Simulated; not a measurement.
Reactions of CH3ClOSi, SMILES `Cl[SiH]1CO1`.

Program: an electronic-structure code. Geometries: PBE0-D4/def2-TZVP. ΔE: electronic, gas phase. CCSD(T)/CBS is the MP2 limit (def2-TZVPP, def2-QZVPP) plus CCSD(T) − MP2 in def2-TZVPP, frozen cores. This one scheme is used for every species. DFT in def2-TZVPP. Elements past krypton have def2 core potentials. For Sb outer-core shells are correlated without core-valence functions, which leaves a few kJ/mol of doubt a bond. Each species was taken in one conformer, which may not be the lowest.

```json
{"reaction": "`Cl[SiH]1CO1` + `[AlH2][NH][SiH3]` → `[AlH2][NH][Si]1(Cl)CO1` + SiH₄", "ωB97M-V (kcal/mol)": "-7.4", "CCSD/CBS(def2) (kcal/mol)": "-7.0", "CCSD(T)/CBS(def2) (kcal/mol)": "-7.2"}
{"reaction": "`Cl[SiH]1CO1` + `CO[Si](F)(S)Cl` → `S[SiH]1CO1` + `CO[Si](F)(Cl)Cl`", "ωB97M-V (kcal/mol)": "0.0", "CCSD/CBS(def2) (kcal/mol)": "-0.2", "CCSD(T)/CBS(def2) (kcal/mol)": "-0.1"}
{"reaction": "`Cl[SiH]1CO1` + `C[O][SbH][SiH3]` → `CO[Si]1(Cl)CO1` + `[SiH3][SbH2]`", "ωB97M-V (kcal/mol)": "-29.3", "CCSD/CBS(def2) (kcal/mol)": "-28.6", "CCSD(T)/CBS(def2) (kcal/mol)": "-27.9"}
{"reaction": "`Cl[SiH]1CO1` + `C=C=C(F)Cl` → `F[Si]1(Cl)CO1` + `C=C=CCl`", "ωB97M-V (kcal/mol)": "-54.0", "CCSD/CBS(def2) (kcal/mol)": "-57.0", "CCSD(T)/CBS(def2) (kcal/mol)": "-56.2"}
{"reaction": "`Cl[SiH]1CO1` + `[CH3][Al]([Cl])[O][SiH3]` → `[SiH3]O[Si]1(Cl)CO1` + `[CH3][AlH][Cl]`", "ωB97M-V (kcal/mol)": "10.0", "CCSD/CBS(def2) (kcal/mol)": "10.3", "CCSD(T)/CBS(def2) (kcal/mol)": "10.5"}
```

Largest T1 diagnostic: 0.014, for `C[O][SbH][SiH3]`.

Wall times of runs on species here (5 to 11 atoms): PBE0-D4/def2-TZVPP single point (16 runs), 0.45 to 4.8 s each on 2 to 4 threads, plus one NVIDIA H100 GPU for one of the runs; PBE0-D4/def2-TZVP vibrational analysis (12 runs), 9 s to 3.7 min each on 2 to 4 threads. They ran on various AMD EPYC, Arm Neoverse and Intel Xeon processors (where recorded). Some hosts and some GPUs were shared, and the program was a development build.
